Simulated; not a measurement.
`[NH]=[V]([NH2])([F])[F]` + CH₄ → `[CH3][V](=[NH])([F])[F]` + NH₃  (formal exchange of groups at a V–N bond)

Isolated molecules relaxed with PBE0-D4/def2-TZVP; ΔE leaves out vibrations. CCSD(T)/CBS is the MP2 limit (def2-TZVPP, def2-QZVPP) plus CCSD(T) − MP2 in def2-TZVPP, frozen cores. This one scheme is used for every species. DFT in def2-TZVPP. B3LYP here is the variant with VWN-RPA as its local correlation; programs differ in this. HSE06 is defined as in plane-wave codes. For V outer-core shells are correlated without core-valence functions, which leaves a few kJ/mol of doubt a bond. Scalar relativity is left out up to krypton. Each species was taken in one conformer, which may not be the lowest.

```
             level  ΔE (kJ/mol)  difference from CCSD(T)/CBS
       LDA (SPW92)        103.3                         15.2
            PBE-D4         98.4                         10.3
         revPBE-D4         99.2                         11.1
           BLYP-D4        102.8                         14.7
         r2SCAN-D4         98.9                         10.8
            B97M-V         96.9                          8.8
           PBE0-D4         91.0                          2.9
          B3LYP-D4         96.4                          8.3
        r2SCAN0-D4         91.2                          3.1
          HSE06-D4         90.8                          2.7
          BHLYP-D4         87.3                         -0.8
      CAM-B3LYP-D4         95.0                          6.9
           ωB97X-V         89.8                          1.7
           ωB97M-V         86.5                         -1.6
          PBE-QIDH         98.2                         10.1
               PBE         98.3                         10.2
            revPBE         96.5                          8.4
              BLYP        102.1                         14.0
              PBE0         90.9                          2.8
             B3LYP         96.1                          8.0
           r2SCANh         95.9                          7.8
           r2SCAN0         91.2                          3.1
             HSE06         90.8                          2.7
             BHLYP         87.4                         -0.7
         CAM-B3LYP         95.0                          6.9
           LC-ωPBE         89.9                          1.8
RPA@PBE/def2-TZVPP         91.3                          3.2
       HF/def2-SVP         77.7                        -10.4
      MP2/def2-SVP        142.3                         54.2
     CCSD/def2-SVP         91.5                          3.4
  CCSD(T)/def2-SVP        104.6                         16.5
     HF/def2-TZVPP         74.1                        -14.0
    MP2/def2-TZVPP        115.8                         27.7
   CCSD/def2-TZVPP         79.9                         -8.2
CCSD(T)/def2-TZVPP         90.6                          2.5
    MP2/def2-QZVPP        114.1                         26.0
SCS-MP2/def2-QZVPP        105.2                         17.1
      HF/CBS(def2)         73.3                        -14.8
     MP2/CBS(def2)        113.3                         25.2
    CCSD/CBS(def2)         77.4                        -10.7
       CCSD(T)/CBS         88.1                            0
```

Largest T1 diagnostic among the species: 0.030, so the coupled-cluster value is less sure than usual.

From PBE to PBE0 (25 % exact exchange), in def2-TZVPP and without D4, ΔE moves by −7.4 kJ/mol. In def2-TZVPP, CCSD(T) changes the Hartree–Fock value by +16.5 kJ/mol (the triples alone add +10.7 kJ/mol) and MP2 changes it by +41.7 kJ/mol.

CCSD(T)/CBS has its own doubt, a few kJ/mol and more with outer-core shells, so smaller differences from it don't rank the levels.

Wall-clock times of runs on species here (4 to 9 atoms): revPBE-D4/def2-TZVPP single point (4 runs), 0.25 to 2.1 s each on 2 to 4 threads; LC-wPBE/def2-TZVPP single point (2 runs), 0.75 to 2.6 s each on 2 to 4 threads; r2SCAN0-D4/def2-TZVPP single point (4 runs), 0.5 to 4.6 s each on 2 to 4 threads; B97M-V/def2-TZVPP single point (4 runs), 1 to 9 s each on 2 to 4 threads; CCSD(T)/def2-QZVPP single point (2 runs), 4.8 to 10 s each on 2 threads; CCSD(T)/def2-TZVPP single point (4 runs), 0.55 s to 3.9 min each on 2 to 4 threads. They ran on AMD EPYC 7R13 or Arm Neoverse V2 (where recorded). Some hosts were shared, so the times are rough. The program was a development build.
